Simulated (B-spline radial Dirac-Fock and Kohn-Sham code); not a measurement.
## Magnetic form factor of the 4f shell of Rn³¹⁺

System: the Rn³¹⁺ ion in the configuration [Kr] 4d10 4f9.

Input file task.json (cfg lists n, l and occupation; rrms is the nuclear radius in fm):

```json
{"items": [{
  "Z": 86,
  "q": 31,
  "cfg": [[1, 0, 2], [2, 0, 2], [2, 1, 6], [3, 0, 2], [3, 1, 6], [3, 2, 10], [4, 0, 2], [4, 1, 6], [4, 2, 10], [4, 3, 9]],
  "A": 222,
  "rrms": 5.6915,
  "do": ["scatter"],
  "s": [0.0, 0.05, 0.1, 0.15, 0.2, 0.25, 0.3, 0.35, 0.4, 0.45, 0.5, 0.6, 0.7, 0.8, 0.9, 1.0, 1.1, 1.2, 1.4, 1.6, 1.8, 2.0, 2.5, 3.0, 3.5, 4.0, 5.0, 6.0],
  "pz": [0, 0.1, 0.2, 0.3, 0.4, 0.5, 0.6, 0.8, 1.0, 1.2, 1.4, 1.6, 1.8, 2.0, 2.5, 3.0, 4.0, 5.0, 7.0, 10.0, 15.0, 20.0, 30.0, 40.0, 60.0, 100.0],
  "hv_scatter": [8047.8, 10000, 20000, 30000, 50000, 100000, 200000, 500000]
}]}
```

Launch: `python xray_run.py task.json out`

Method: Dirac-Fock orbitals of the configuration average with a finite nucleus. Computed with a radial atomic solver. ⟨j_K⟩ is the integral of the 4f radial density with the spherical Bessel function j_K(4πsr), s = sin θ/λ.

Hund's rules give S = 5/2, L = 5, J = 15/2 for 4f9, so g = 1.333, and the dipole approximation is F = ⟨j0⟩ + C₂⟨j2⟩ with C₂ = (2 − g)/g = 0.500.

```
s (Å⁻¹)    ⟨j0⟩    ⟨j2⟩    ⟨j4⟩    ⟨j6⟩  F (dipole)
      0  1.0000  0.0000  0.0000  0.0000      1.0000
   0.05  0.9972  0.0011  0.0000  0.0000      0.9978
    0.1  0.9889  0.0044  0.0000  0.0000      0.9911
   0.15  0.9751  0.0099  0.0000  0.0000      0.9801
    0.2  0.9562  0.0173  0.0001  0.0000      0.9649
   0.25  0.9324  0.0266  0.0003  0.0000      0.9458
    0.3  0.9042  0.0375  0.0006  0.0000      0.9229
   0.35  0.8718  0.0498  0.0011  0.0000      0.8967
    0.4  0.8359  0.0632  0.0018  0.0000      0.8675
   0.45  0.7970  0.0773  0.0028  0.0001      0.8357
    0.5  0.7555  0.0921  0.0041  0.0001      0.8016
    0.6  0.6674  0.1219  0.0078  0.0003      0.7284
    0.7  0.5759  0.1505  0.0132  0.0007      0.6511
    0.8  0.4849  0.1761  0.0203  0.0015      0.5729
    0.9  0.3979  0.1971  0.0289  0.0027      0.4964
      1  0.3174  0.2127  0.0388  0.0044      0.4238
    1.1  0.2452  0.2226  0.0495  0.0068      0.3565
    1.2  0.1821  0.2269  0.0605  0.0098      0.2956
    1.4  0.0844  0.2204  0.0816  0.0179      0.1946
    1.6  0.0210  0.1993  0.0988  0.0279      0.1207
```

Radial moments of the shell: ⟨r²⟩ = 0.1518, ⟨r⁴⟩ = 0.03807, ⟨r⁶⟩ = 0.01436 in powers of bohr.
